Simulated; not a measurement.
Question: Charge is removed step by step from the 6p level of neutral copernicium, starting from [Rn] 5f14 6d10 7s2. Code: a radial shooting solver on a logarithmic mesh with Libxc functionals. Model: scalar-relativistic Kohn-Sham, LDA (Slater exchange, Perdew-Wang correlation), spin-unpolarised, spherical densities, point nucleus. At the starting occupation the eigenvalue is -61.377 eV. Estimate the energy to remove one whole electron from this level, the eigenvalue at the end, and how far E(n) bends from a straight line.

Answer: Delta-SCF 67.539 eV; final eigenvalue -74.227 eV; the deviation from the straight line is -1.607 eV at 0.5 electron removed, the largest on the grid computed. Slater's transition state (half an electron removed) gives 67.600 eV. Integrating minus the eigenvalue over the occupation (Janak's theorem) gives 67.667 eV. In this scalar-relativistic scheme the density is built from large components alone, so the theorem holds only approximately. The mean slope of the eigenvalue, de/dn, is 12.8 eV per electron.

Time and hardware: 9 timed runs behind this took 0.27 to 0.28 s of wall time each (median 0.27 s), on one thread (processor not recorded).
